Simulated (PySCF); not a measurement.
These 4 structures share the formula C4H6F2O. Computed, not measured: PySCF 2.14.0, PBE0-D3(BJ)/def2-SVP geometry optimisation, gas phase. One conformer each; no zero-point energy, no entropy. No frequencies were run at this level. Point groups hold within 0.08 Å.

Question: Rank from lowest to highest electronic energy at this level (kcal/mol).
A. `[F:1][CH:2]([F:3])[CH:4]1[CH2:5][O:6][CH2:7]1` with F1–C2–C4–C5 -167°
B. `[CH3:1][C@:2]1([CH:3]([F:4])[F:5])[CH2:6][O:7]1` with C1–C2–C3–F4 -64°
C. `[CH2:1]=[C:2]([CH2:3][F:4])[O:5][CH2:6][F:7]` with C1–C2–C3–F4 -3°, C1–C2–O5–C6 -16°, C2–O5–C6–F7 74°
D. `[CH3:1][O:2]/[C:3]([F:4])=[C:5](\[CH3:6])[F:7]` with C1–O2–C3–F4 -60°

Answer: B (0.0), A (2.9), C (4.8), D (6.7).

As drawn, the lowest has a three-membered ring and two fluorines on one carbon, which the highest lacks; the highest has a C=C bond outside aromatic rings, which the lowest lacks. Neighbours under 2.5 kcal/mol apart (FC(F)C1COC1 and C=C(CF)OCF; C=C(CF)OCF and CO/C(F)=C(\C)F) can change places with a better method, another conformer or zero-point energy.

```tsv
SMILES	E (Eh)	E rel (kcal/mol)	dipole (D)	point group	A, B, C (MHz)
C[C@]1(C(F)F)CO1	-430.14037	0.0	2.01	C1	4008, 2089, 2048
FC(F)C1COC1	-430.13574	2.9	0.53	–	5281, 1880, 1501
C=C(CF)OCF	-430.13266	4.8	2.09	C1	7263, 1351, 1199
CO/C(F)=C(\C)F	-430.12969	6.7	2.69	C1	4206, 2002, 1443
```

Question: As an exercise, what shares would exp(−E/RT) give at 2000 K from these electronic energies alone (no entropy, no degeneracies)?

Answer: RT = 3.974 kcal/mol: C[C@]1(C(F)F)CO1 50.9 %, FC(F)C1COC1 24.5 %, C=C(CF)OCF 15.1 %, CO/C(F)=C(\C)F 9.4 %.

Run times: 4 timed runs behind this (PBE0-D3(BJ)/def2-SVP geometry optimisation; inputs of 13 atoms) took 77 s to 2.2 min of wall time each, on one thread of Arm Neoverse V1 or Intel Xeon at 2.5 GHz (where recorded). Some hosts were shared, so the times are rough.
